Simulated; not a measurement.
The numbers below are computed, except where a source is named.
All-electron atom: Md13+ in [Xe] 4f14 5d10 5f(5/2: 6, 7/2: 1) 6s1 6p(1/2: 2, 3/2: 0) (not the ground configuration). Code: a radial shooting solver on a logarithmic mesh with Libxc functionals. Model: Dirac Kohn-Sham, PBE, spin-unpolarised, spherical densities, finite nucleus; Fermi nuclear charge, rms radius 5.89 fm (estimated from 0.836 A^(1/3) + 0.57 fm).

Normalised radial functions P(r) = r R(r) (large component), r in bohr:

r           5p3/2    5d3/2    6p3/2
0.001787   0.0129   0.0005   0.0067
0.002384   0.0214   0.0009   0.0110
0.003179   0.0350   0.0017   0.0181
0.004207   0.0558   0.0032   0.0288
0.00561    0.0885   0.0061   0.0456
0.007483   0.1367   0.0118   0.0705
0.009901   0.2016   0.0224   0.1039
0.01321    0.2863   0.0427   0.1476
0.01761    0.3788   0.0798   0.1951
0.0233     0.4493   0.1411   0.2312
0.03108    0.4510   0.2399   0.2315
0.04146    0.3155   0.3750   0.1608
0.05485    0.0183   0.5141   0.0066
0.07316   -0.3821   0.5871  -0.1994
0.09758   -0.6300   0.4646  -0.3227
0.1291    -0.4251   0.0744  -0.2078
0.1722     0.2624  -0.4906   0.1529
0.2278     0.8543  -0.8176   0.4377
0.3039     0.6222  -0.5015   0.2555
0.4053    -0.4652   0.4157  -0.3389
0.5363    -1.3885   1.2369  -0.6430
0.7153    -1.3883   1.3735  -0.1490
0.954     -0.7459   0.8832   0.7312
1.262     -0.2309   0.3526   1.0978
1.684     -0.0349   0.0764   0.7515
2.245     -0.0022   0.0078   0.2558
2.971     0.0000   0.0003   0.0406
3.963     0.0000   0.0000   0.0022

5p3/2: eigenvalue -502.16 eV, 3 radial nodes at r = 0.0556, 0.156, 0.363 bohr, <r> = 0.646 bohr, 90 % of the charge inside 0.915 bohr. 5d3/2: eigenvalue -382.74 eV, 2 radial nodes at r = 0.134, 0.360 bohr, <r> = 0.695 bohr, 90 % of the charge inside 1.00 bohr. 6p3/2 (empty): eigenvalue -213.62 eV, 4 radial nodes at r = 0.0554, 0.154, 0.347, 0.751 bohr, <r> = 1.29 bohr, 90 % of the charge inside 1.79 bohr.

The run behind this took 0.22 s on one thread (processor not recorded).
